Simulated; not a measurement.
Reactions of `NB[SiH2][SiH3]`.

Program: an electronic-structure code. Geometries: PBE0-D4/def2-TZVP. ΔE: electronic, gas phase. CBS: MP2 limit from def2 TZ/QZ plus the TZ coupled-cluster correction, frozen cores. This one scheme is used for every species, atoms too. DFT in def2-TZVPP. B3LYP here is the variant with VWN-RPA as its local correlation; programs differ in this. Open shells (•) are unrestricted, without spin–orbit coupling. Spin–orbit coupling would lower the free atoms: a little for B, Si. Bonds to Se are less sure, by a few kJ/mol each and by 10 to 20 or more in all where they break to atoms, as the def2 sets lack core-valence functions. Scalar relativity is left out up to krypton. One conformer a species, not always the lowest.

```csv
reaction,B3LYP-D4 (eV),HF/CBS(def2) (eV)
`NB[SiH2][SiH3]` + H–F → `FB[SiH2][SiH3]` + NH₃,0.10,-0.09
`NB[SiH2][SiH3]` + `O[SiH2]F` → `O[SiH](F)[SiH2][SiH3]` + `BN`,-0.10,-0.04
`NB[SiH2][SiH3]` + `B[SeH]` → `B[Se][SiH2][SiH3]` + `BN`,-0.71,-0.77
`NB[SiH2][SiH3]` + `[SiH3][SeH]` → `NB[Se][SiH3]` + `[SiH3][SiH3]`,-0.72,-0.76
`NB[SiH2][SiH3]` + `N[SiH2]F` → `F[SiH2]N[SiH2][SiH3]` + `BN`,-0.61,-0.77
`NB[SiH2][SiH3]` + CH₃OH → `COB[SiH2][SiH3]` + NH₃,-0.03,-0.05
`NB[SiH2][SiH3]` + `CNC` → `CN(C)BN` + `[SiH3][SiH3]`,-1.15,-1.22
`NB[SiH2][SiH3]` + H₂O → `NB[SiH2]O` + SiH₄,-0.74,-1.02
`NB[SiH2][SiH3]` + CH₄ → `C[SiH2]BN` + SiH₄,0.22,0.07
`NB[SiH2][SiH3]` → B• + 8 H• + N• + 2 Si•,40.17,30.07
```

Task: Give the CCSD(T)/CBS values in the same order. (An estimate is asked.)

Result: Computed: 0.15, -0.06, -0.74, -0.75, -0.60, -0.03, -1.14, -0.69, 0.19, 39.91 eV.

Largest T1 diagnostic: 0.015, for `COB[SiH2][SiH3]`.

Wall-clock times of runs on species here (2 to 14 atoms): PBE0-D4/def2-TZVPP single point (23 runs), 0.15 to 5.5 s each; B3LYP-D4/def2-TZVPP single point (23 runs), 0.25 to 8 s each; PBE0-D4/def2-TZVP relaxation (23 runs), 0.76 to 95 s each; CCSD(T)/def2-TZVPP single point (23 runs), 0.25 s to 16 min each; PBE0-D4/def2-TZVP vibrational analysis (19 runs), 0.8 s to 3.2 min each. They ran on 2 to 4 threads of various AMD EPYC, Arm Neoverse and Intel Xeon processors (where recorded). Some hosts were shared, and the program was a development build.
